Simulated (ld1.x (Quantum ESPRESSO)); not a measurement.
# Transferability test, TM potential for americium (Am)

| Property | Result |
| --- | --- |
| Element | americium |
| Generator | ld1.x (Quantum ESPRESSO) 7.5 |
| Type | norm-conserving Troullier–Martins (Kleinman–Bylander form) |
| Functional | PBEsol |
| Relativity | scalar-relativistic |
| Frozen core | [Xe] 4f14 5d10 |
| Valence charge | 17 |
| Reference configuration | 5f6.5 6s2 6p6 6d0.5 7s2 7p0 |
| Partial waves | 6p (bound): rc 2.15 bohr; 6d (bound): rc 3.56 bohr; 5f (bound): rc 1.70 bohr; 6s (bound): rc 1.75 bohr |
| Local potential | the s channel |
| Core correction | a·sin(br)/r model core, default radius (core density twice the valence density) |

Occupied shells without a wave of their own: 7s. They enter only through the test configuration that unscreens the potential, and ld1.x also counts them in the model core charge.

Energies are relative to the spin-unpolarised reference configuration 5f6.5 6s2 6p6 6d0.5 7s2 7p0; without spin polarisation the order of configurations can differ from experiment.

ld1.x takes every shell without a wave as core, so the model core holds the 7s electrons as well and exchange and correlation see them twice. This cancels in the reference configuration, but the file is broken for other ones, and its errors say nothing about a proper core correction.

```tsv
valence configuration	charge	ΔE all-electron (eV)	error AE − PS (meV)
5f7 6s2 6p6 6d0 7s2 7p0	0	-1.004	-24
5f7 6s2 6p6 6d0 7s1 7p0	+1	5.414	-502
5f7 6s2 6p6 6d0 7s0 7p0	+2	17.215	-1522
5f8 6s2 6p6 6d0 7s0 7p0	+1	6.955	-889
5f6 6s2 6p6 6d0 7s2 7p0	+1	6.952	-8.4
5f6 6s2 6p6 6d0 7s0 7p0	+3	39.931	-2154
5f7 6s2 6p6 6d0 7s0 7p1	+1	9.437	-846
```

Levels in the configuration 5f6 6s2 6p6 6d0 7s2 7p0:

```json
{"level": "5f", "all-electron (eV)": "-13.719", "pseudo (eV)": "-13.712"}
{"level": "6s", "all-electron (eV)": "-61.881", "pseudo (eV)": "-61.899"}
{"level": "6p", "all-electron (eV)": "-33.022", "pseudo (eV)": "-33.060"}
{"level": "7s", "all-electron (eV)": "-10.421", "pseudo (eV)": "-10.965"}
```

These tests converged, but a pseudo level misses the all-electron one widely, so the file describes the atom poorly there or has found another state: 5f7 6s2 6p6 6d0 7s0 7p0: empty 7s by 7.6 eV; 5f8 6s2 6p6 6d0 7s0 7p0: empty 7s by 4.8 eV.

Time and hardware: the calculation behind this took 2.9 s of wall time on one thread (processor not recorded).
